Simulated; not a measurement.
Reactions of C$_{2}$H$_{7}$FOSi, SMILES `CO[SiH2]CF`.

Calculated with an electronic-structure code (gas phase, PBE0-D4/def2-TZVP geometries, no zero-point term in ΔE). CCSD(T)/CBS is the MP2 limit (def2-TZVPP, def2-QZVPP) plus CCSD(T) − MP2 in def2-TZVPP, frozen cores. This one scheme is used for every species, atoms too. DFT in def2-TZVPP. Open shells (•) are unrestricted, without spin–orbit coupling. Spin–orbit coupling would lower the free atoms: a little for C, F, O, Si. Elements past krypton have def2 core potentials. Bonds to I are less sure, by a few kJ/mol each and by 10 to 20 or more in all where they break to atoms, as the def2 sets lack core-valence functions. One conformer a species, not always the lowest.

```json
{"reaction": "`CO[SiH2]CF` + `CC(=N)CI` → `FC[SiH2]CI` + `COC(C)=N`", "CCSD(T)/CBS(def2) (kcal/mol)": "?"}
{"reaction": "`CO[SiH2]CF` + `CC(C)BS` → `FC[SiH2]BS` + `COC(C)C`", "CCSD(T)/CBS(def2) (kcal/mol)": "37.9"}
{"reaction": "`CO[SiH2]CF` → 2 C• + F• + 7 H• + O• + Si•", "CCSD(T)/CBS(def2) (kcal/mol)": "?"}
{"reaction": "`CO[SiH2]CF` → `FC[SiH3]` + `C=O`", "CCSD(T)/CBS(def2) (kcal/mol)": "47.8"}
{"reaction": "`CO[SiH2]CF` + `N[SiH2]F` → `CO[SiH2]N[SiH2]F` + `CF`", "CCSD(T)/CBS(def2) (kcal/mol)": "-21.4"}
{"reaction": "`CO[SiH2]CF` → `CF` + `CO[SiH]`", "CCSD(T)/CBS(def2) (kcal/mol)": "38.6"}
{"reaction": "`CO[SiH2]CF` → `[CH2]F`• + `CO[SiH2]`•", "CCSD(T)/CBS(def2) (kcal/mol)": "?"}
{"reaction": "`CO[SiH2]CF` + `BC` → `BC[SiH2]CF` + CH₃OH", "CCSD(T)/CBS(def2) (kcal/mol)": "18.2"}
{"reaction": "`CO[SiH2]CF` + `[CH3][AlH2]` → `CO[SiH2][AlH][CH3]` + `CF`", "CCSD(T)/CBS(def2) (kcal/mol)": "-2.2"}
{"reaction": "`CO[SiH2]CF` → `C[SiH](F)CO`", "CCSD(T)/CBS(def2) (kcal/mol)": "-36.1"}
```

Task: Fill in the missing values. (Estimate.)

Result: The calculation gave: `CO[SiH2]CF` + `CC(=N)CI` → `FC[SiH2]CI` + `COC(C)=N`: +15.0 kcal/mol; `CO[SiH2]CF` → 2 C• + F• + 7 H• + O• + Si•: +1049.9 kcal/mol; `CO[SiH2]CF` → `[CH2]F`• + `CO[SiH2]`•: +89.2 kcal/mol.

Largest T1 diagnostic: 0.015, for `CO[SiH]`.

Wall-clock times of runs on species here (4 to 15 atoms): PBE0-D4/def2-TZVPP single point (21 runs), 0.35 to 5.5 s each on 2 to 4 threads, plus one NVIDIA H100 GPU for one of the runs; PBE0-D4/def2-TZVP vibrational analysis (14 runs), 4 s to 3.7 min each on 2 to 4 threads. They ran on various AMD EPYC, Arm Neoverse and Intel Xeon processors (where recorded). Some hosts and some GPUs were shared with other jobs. The program was a development build.
